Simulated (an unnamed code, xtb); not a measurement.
Two isomers of C5H9NSi

We compare X, `CC[Si@@H]1C=CC=N1`, a singlet, with Y, `Cc1cccn1[SiH3]`, a singlet. Both are isolated molecules in the gas phase, relaxed with B3LYP-D3(BJ)/def2-SVP; the shapes shown needn't be the lowest conformers.

X (Å):

| atom | x (Å) | y (Å) | z (Å) |
| --- | --- | --- | --- |
| C | 0.9209 | 2.0083 | -1.9426 |
| C | 0.0844 | 1.7241 | -0.6875 |
| C | -0.5270 | -1.3592 | -1.1489 |
| C | -1.5161 | -1.8906 | -0.3982 |
| C | -1.6423 | -1.2846 | 0.9703 |
| N | -0.8465 | -0.3480 | 1.3336 |
| Si | 0.2482 | -0.0365 | -0.0444 |
| H | 0.6256 | 1.3579 | -2.7823 |
| H | 1.9954 | 1.8416 | -1.7609 |
| H | 0.8037 | 3.0510 | -2.2794 |
| H | 0.3693 | 2.4045 | 0.1340 |
| H | -0.9865 | 1.9081 | -0.8800 |
| H | 1.6608 | -0.3355 | 0.3269 |
| H | -0.3174 | -1.6983 | -2.1656 |
| H | -2.1942 | -2.6899 | -0.7179 |
| H | -2.4321 | -1.6586 | 1.6474 |

Y (Å):

```yaml
atoms:
  - { symbol: C, position_ang: [-0.5343, -1.6774, 0.9341] }
  - { symbol: C, position_ang: [0.2192, -0.9086, -0.1029] }
  - { symbol: C, position_ang: [1.0384, 0.1941, 0.0283] }
  - { symbol: C, position_ang: [1.5148, 0.5444, -1.2735] }
  - { symbol: C, position_ang: [0.9711, -0.3559, -2.1588] }
  - { symbol: N, position_ang: [0.1731, -1.2541, -1.4534] }
  - { symbol: Si, position_ang: [-0.7342, -2.5955, -2.1734] }
  - { symbol: H, position_ang: [-0.3557, -1.2397, 1.9259] }
  - { symbol: H, position_ang: [-0.2238, -2.7363, 0.9796] }
  - { symbol: H, position_ang: [-1.6246, -1.6624, 0.7578] }
  - { symbol: H, position_ang: [1.2697, 0.6955, 0.9667] }
  - { symbol: H, position_ang: [2.1819, 1.3660, -1.5274] }
  - { symbol: H, position_ang: [1.0811, -0.4394, -3.2379] }
  - { symbol: H, position_ang: [-0.4556, -2.5422, -3.6310] }
  - { symbol: H, position_ang: [-0.2853, -3.8947, -1.6021] }
  - { symbol: H, position_ang: [-2.1915, -2.4390, -1.9134] }
```

Which of the two would you expect CCSD(T)/def2-SVP + ΔMP2/def2-TZVPP electronic energies to favour?

Structure Y; the calculation gives E(Y) − E(X) = −36.1 kJ/mol.

The same difference at several levels:

```json
{"level": "GFN2-xTB", "geometry": "GFN2-xTB", "E(Y) − E(X) (kJ/mol)": "−214.7", "departure from the last row (kJ/mol)": "−178.6", "job, with rough time for the two": "optimisation"}
{"level": "HF/STO-3G", "geometry": "GFN2-xTB", "E(Y) − E(X) (kJ/mol)": "−52.9", "departure from the last row (kJ/mol)": "−16.8", "job, with rough time for the two": "single point, 0.32 s"}
{"level": "r2SCAN-D4/def2-SVP", "geometry": "GFN2-xTB", "E(Y) − E(X) (kJ/mol)": "−67.9", "departure from the last row (kJ/mol)": "−31.8", "job, with rough time for the two": "single point, 3.4 s"}
{"level": "B3LYP-D3(BJ)/def2-SVP", "geometry": "B3LYP-D3(BJ)/def2-SVP", "E(Y) − E(X) (kJ/mol)": "−61.8", "departure from the last row (kJ/mol)": "−25.7", "job, with rough time for the two": "optimisation, 29 s"}
{"level": "HF/def2-SVP", "geometry": "B3LYP-D3(BJ)/def2-SVP", "E(Y) − E(X) (kJ/mol)": "−48.6", "departure from the last row (kJ/mol)": "−12.5", "job, with rough time for the two": "part of the CCSD(T) run"}
{"level": "MP2/def2-SVP", "geometry": "B3LYP-D3(BJ)/def2-SVP", "E(Y) − E(X) (kJ/mol)": "−74.3", "departure from the last row (kJ/mol)": "−38.2", "job, with rough time for the two": "part of the CCSD(T) run"}
{"level": "CCSD(T)/def2-SVP", "geometry": "B3LYP-D3(BJ)/def2-SVP", "E(Y) − E(X) (kJ/mol)": "−56.8", "departure from the last row (kJ/mol)": "−20.7", "job, with rough time for the two": "single point"}
{"level": "CCSD(T)/def2-SVP + ΔMP2/def2-TZVPP", "geometry": "B3LYP-D3(BJ)/def2-SVP", "E(Y) − E(X) (kJ/mol)": "−36.1", "departure from the last row (kJ/mol)": "", "job, with rough time for the two": "single point, 62 s"}
```

As drawn, Y has 3 C∷C, 2 C∷N, 2 Si–H in place of 1 C–C, 2 C–Si, 1 C=C, 1 C=N, 2 C–H (∷ is an aromatic bond). Structure X has a 5-membered ring, Y a 5-membered ring (with an aromatic ring).

The levels shown agree on the order. The largest departure from CCSD(T)/def2-SVP + ΔMP2/def2-TZVPP is that of GFN2-xTB, 178.6 kJ/mol. The last row adds to CCSD(T) the change of the MP2 difference between the two basis sets, here +20.7 kJ/mol, a large step that makes the value less sure.

With thermal terms from frequencies at re-optimised GFN2-xTB minima (ideal gas, soft modes damped towards free rotors, one conformer each, 298.15 K, 1 atm): on the last row, ΔE + ΔZPE = −47.1, ΔH = −47.2, ΔG = −46.3 kJ/mol.

The correlated steps freeze 11 core orbitals. Mirror images aren't counted in ΔG. Run with the unnamed code, xtb 6.7.1; the last row on 4 threads of Arm Neoverse V2 on a shared host.
